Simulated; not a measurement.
Kinetic energies: the exact non-interacting value of the Kohn-Sham orbitals and orbital-free approximations, as 100 (|E| - |E exact|)/|E exact|, negative where the magnitude is too small. Species: Ca [Ar] 4s2; Tc [Kr] 4d5 5s2; Pd [Kr] 4d10; Cm3+ [Rn] 5f7. Method: non-relativistic Kohn-Sham, exchange-only B88, spin-polarised, spherical densities, point nucleus; computed with a radial shooting solver on a logarithmic mesh with Libxc functionals. Every spin shell is full or empty, so the densities are truly spherical. Functionals are evaluated on that one density, not self-consistently.

functional            Ca       Tc       Pd     Cm3+
exact (hartree)  676.753  4204.84  4938.02  28391.7
Thomas-Fermi       -6.95    -5.53    -5.43    -4.34
von Weizsacker    -43.36   -56.30   -57.30   -66.71
TF + vW           +49.70   +38.17   +37.28   +28.96
TF + vW/9          -0.66    -0.68    -0.68    -0.64
LC94               +0.08    +0.08    +0.07    +0.04
APBEK              +0.20    +0.14    +0.13    +0.06
revAPBEK           +0.51    +0.34    +0.31    +0.18
LKT               +27.90   +20.35   +19.80   +14.87
Ernzerhof          -0.14    -0.37    -0.39    -0.45

Time and hardware: 4 timed runs behind this took 0.11 to 0.22 s of wall time each, on one thread (processor not recorded).
